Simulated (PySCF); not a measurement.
Choosing a molecule for a target property.

Each SMILES stands for a single optimised conformer of the isolated species, non-relativistic unless stated. Electronic properties by PySCF.

The conformers computed, where there is a choice (atom-mapped SMILES and torsion angles):
- `[CH3:1][O:2][C:3](=[O:4])[SiH2:5][O:6][C:7]([CH3:8])=[O:9]`: C1–O2–C3–O4 0°, O2–C3–Si5–O6 -12°, C3–Si5–O6–C7 174°, Si5–O6–C7–C8 179°
- `[SiH3:1][CH2:2][SiH2:3][CH2:4]/[CH:5]=[CH:6]\[Cl:7]`: Si1–C2–Si3–C4 73°, C2–Si3–C4–C5 67°, Si3–C4–C5–C6 -102°
- `[CH3:1][CH2:2][CH2:3][NH:4][NH:5][SiH3:6]`: C1–C2–C3–N4 -62°, C2–C3–N4–N5 179°, C3–N4–N5–Si6 64°

The conformers of `CN1C=CN(C)P1` and `F[C@@H]1CCCC[C@@H]1Cl` aren't listed.

(1) Wanted: HOMO energy between -7.3 eV and -6.4 eV (PBE0/def2-SVPD) and lowest singlet excitation below 5.7 eV (TDDFT PBE0/def2-SVPD), at GFN2-xTB geometries. Which candidate meets both?
A. `[SiH3]N([SiH3])[SiH3]`
B. `F[C@@H]1CCCC[C@@H]1Cl`
C. `[SiH3]C[SiH2]C/C=C\Cl`
D. `COC(=O)[SiH2]OC(C)=O`
E. `CN1C=CN(C)P1`
F. `CC1=C(F)OC(F)=CC1`
G. `N(NCCC)[SiH3]`

(2) Wanted: dipole moment below 1 D (PBE0/def2-SVPD) and HOMO–LUMO gap below 7 eV (PBE0/def2-SVPD), at GFN2-xTB geometries. Which candidate meets both?
A. `C(CC)NN[SiH3]`
B. `COC(=O)[SiH2]OC(C)=O`
C. `[SiH3]C[SiH2]C/C=C\Cl`
D. `[SiH3]c1pccs1`

(3) Wanted: lowest triplet excitation (Tamm–Dancoff) below 4.2 eV (TDA PBE0/def2-SVPD) and electronic spatial extent ⟨r²⟩ about the centre of nuclear charge above 1070 bohr² (PBE0/def2-SVPD), at GFN2-xTB geometries. Which candidate meets both?
A. `[SiH3]C[SiH2]C/C=C\Cl`
B. `CCCNN[SiH3]`
C. `CC1(C)[C@@H](F)[C@@]1(C)Cl`
D. `O(C)C(=O)[SiH2]OC(=O)C`
E. `[SiH3]c1pccs1`
F. `[SiH3]N([SiH3])[SiH3]`

(4) Wanted: smallest rotational constant below 1.07 GHz (GFN2-xTB) and static isotropic polarisability below 80 au (PBE0/def2-SVPD), at GFN2-xTB geometries. Which candidate meets both?
A. `N(N[SiH3])CCC`
B. `COC(=O)[SiH2]OC(C)=O`
C. `CC1=C(F)OC(F)=CC1`
D. `[SiH3]c1pccs1`

## Answers

(1) F. Computed values:
```
              species  HOMO energy  lowest singlet excitation
F[C@@H]1CCCC[C@@H]1Cl     -8.34 eV                    7.28 eV
 COC(=O)[SiH2]OC(C)=O     -7.99 eV                    5.11 eV
[SiH3]N([SiH3])[SiH3]     -7.55 eV                    5.86 eV
[SiH3]C[SiH2]C/C=C\Cl     -7.05 eV                    6.29 eV
    CC1=C(F)OC(F)=CC1     -6.59 eV                    5.48 eV
        N(NCCC)[SiH3]     -6.31 eV                    5.34 eV
         CN1C=CN(C)P1     -5.07 eV                    3.86 eV
```

(2) A. Computed values:
```csv
species,dipole moment,HOMO–LUMO gap
C(CC)NN[SiH3],0.90 D,6.62 eV
[SiH3]c1pccs1,1.33 D,5.41 eV
[SiH3]C[SiH2]C/C=C\Cl,1.67 D,6.90 eV
COC(=O)[SiH2]OC(C)=O,3.55 D,7.15 eV
```

(3) A. Computed values:
```csv
species,lowest triplet excitation (Tamm–Dancoff),electronic spatial extent ⟨r²⟩ about the centre of nuclear charge
[SiH3]c1pccs1,3.04 eV,1032 bohr²
[SiH3]C[SiH2]C/C=C\Cl,4.10 eV,1691 bohr²
O(C)C(=O)[SiH2]OC(=O)C,4.39 eV,1878 bohr²
CCCNN[SiH3],5.12 eV,1182 bohr²
[SiH3]N([SiH3])[SiH3],5.56 eV,786 bohr²
CC1(C)[C@@H](F)[C@@]1(C)Cl,5.81 eV,1113 bohr²
```

(4) C. Computed values:
```csv
species,smallest rotational constant,static isotropic polarisability
COC(=O)[SiH2]OC(C)=O,0.581 GHz,86.8 au
CC1=C(F)OC(F)=CC1,0.924 GHz,72.0 au
N(N[SiH3])CCC,1.030 GHz,82.6 au
[SiH3]c1pccs1,1.106 GHz,102.9 au
```

Timing: 9 timed runs behind this (TDDFT PBE0/def2-SVPD; inputs of 11 to 18 atoms) took 17 s to 3.1 min of wall time each (median 88 s), on one thread of various AMD EPYC, Arm Neoverse and Intel Xeon processors (where recorded). Some hosts were shared with other jobs.
